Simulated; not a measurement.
A set of 12 reactions (ligand exchange), with CCSD(T)/CBS values in kJ/mol:

```tsv
reaction	ΔE
`B[SiH](Cl)[SnH3]` + `CSS` → `CS[S][SnH3]` + `B[SiH2]Cl`	-28.9
`O[SiH](O)/C=C/[SiH3]` + `O[SiH](Br)O[SiH3]` → `[SiH3]O[SiH](Br)O[SiH3]` + `C=C[SiH](O)O`	-111.4
`F[CH2][AlH][SiH3]` + `N=C(O)F` → `N=C(F)O[SiH3]` + `F[CH2][AlH2]`	-56.2
`F[CH2][AlH][SiH3]` + `NB(O)O[SiH3]` → `NB(O[SiH3])O[SiH3]` + `F[CH2][AlH2]`	-79.7
`O[SiH](O)[NH][GeH3]` + CH₃NH₂ → `CN[SiH](O)O` + `[NH2][GeH3]`	11.8
`[CH3][SnH2][BH][SiH3]` + CH₃SH → `CSB[SiH3]` + `[CH3][SnH3]`	-116.2
`NC(S)N[SiH3]` + `N=C(N)[SeH]` → `N=C(N)[Se][SiH3]` + `NC(N)S`	-14.8
`B[SiH](B)F` + `OC(F)Cl` → `BOC(F)Cl` + `B[SiH2]F`	-144.2
`B[SiH](Cl)[SnH3]` + CH₃SH → `C[S][SnH3]` + `B[SiH2]Cl`	-21.3
`CN([SiH2]O)[SiH2]O` + CH₃NH₂ → `CN[SiH2]O` + `CN[SiH2]O`	3.7
`Cl[Si](Cl)(Cl)[SnH3]` + HBr → `[Br][SnH3]` + `Cl[SiH](Cl)Cl`	-80.0
`[GaH2][O][SbH2]` + `CC(=N)O` → `C/C(O)=[N]\[SbH2]` + `[OH][GaH2]`	22.0
```

Program: an electronic-structure code. Geometries: PBE0-D4/def2-TZVP. ΔE: electronic, gas phase. CCSD(T)/CBS adds triple-zeta CCSD(T) − MP2 to the extrapolated MP2 energy (def2 sets, frozen cores). This one scheme is used for every species. Double bonds are as drawn, so ΔE can hold a change between cis and trans. DFT in def2-TZVPP. B3LYP here is the variant with VWN-RPA as its local correlation; programs differ in this. Elements past krypton have def2 core potentials. For Br, Ga, Ge, Sb, Se, Sn outer-core shells are correlated without core-valence functions, which leaves a few kJ/mol of doubt a bond. Scalar relativity is left out up to krypton. One conformer a species, not always the lowest.

(1) Give the mean, mean absolute and largest difference (level minus CCSD(T)/CBS, kJ/mol) for: r2SCAN-D4, PBE0-D4, ωB97X-V, PBE, r2SCAN, B3LYP, HF/def2-TZVPP, MP2/def2-TZVPP, SCS-MP2/def2-TZVPP, CCSD/def2-TZVPP, CCSD(T)/def2-TZVPP, HF/def2-QZVPP, SCS-MP2/def2-QZVPP, CCSD/CBS(def2). (An estimate is asked.)

The largest T1 diagnostic in the set is 0.016, for `[GaH2][O][SbH2]` (customary mark 0.02).

CCSD(T)/CBS is a level of theory with its own doubt, and the functionals carry their triple-zeta basis error, so these figures describe this set and don't rank the functionals.

Answers

(1) The program gave:
```csv
level,mean,mean absolute,largest
r2SCAN-D4,3.5,6.4,16.0
PBE0-D4,6.6,9.7,20.2
ωB97X-V,-1.7,3.8,-12.3
PBE,10.5,16.3,31.3
r2SCAN,3.4,6.8,16.0
B3LYP,-1.6,4.7,-11.4
HF/def2-TZVPP,-18.6,23.7,-74.3
MP2/def2-TZVPP,-1.7,4.8,-9.1
SCS-MP2/def2-TZVPP,-4.7,5.8,-10.5
CCSD/def2-TZVPP,-1.5,2.9,-10.3
CCSD(T)/def2-TZVPP,0.8,2.1,-4.2
HF/def2-QZVPP,-19.3,25.0,-75.2
SCS-MP2/def2-QZVPP,-5.5,6.3,-12.3
CCSD/CBS(def2),-2.2,3.8,-11.6
```

Wall times of runs on species here (2 to 15 atoms): PBE0-D4/def2-TZVPP single point (41 runs), 0.35 to 29 s each on 2 to 4 threads, plus one NVIDIA H100 GPU for 5 of the runs; CCSD(T)/def2-QZVPP single point (4 runs), 4.3 to 14 s each on 2 to 4 threads, plus one NVIDIA H100 GPU for 2 of the runs; PBE0-D4/def2-TZVP relaxation (41 runs), 2.5 s to 4.5 min each on 2 to 4 threads, plus one NVIDIA H100 GPU for 5 of the runs; PBE0-D4/def2-TZVP vibrational analysis (33 runs), 3.5 s to 7.9 min each on 2 to 4 threads. They ran on various AMD EPYC, Arm Neoverse and Intel Xeon processors (where recorded). Some hosts and some GPUs were shared, and the program was a development build.
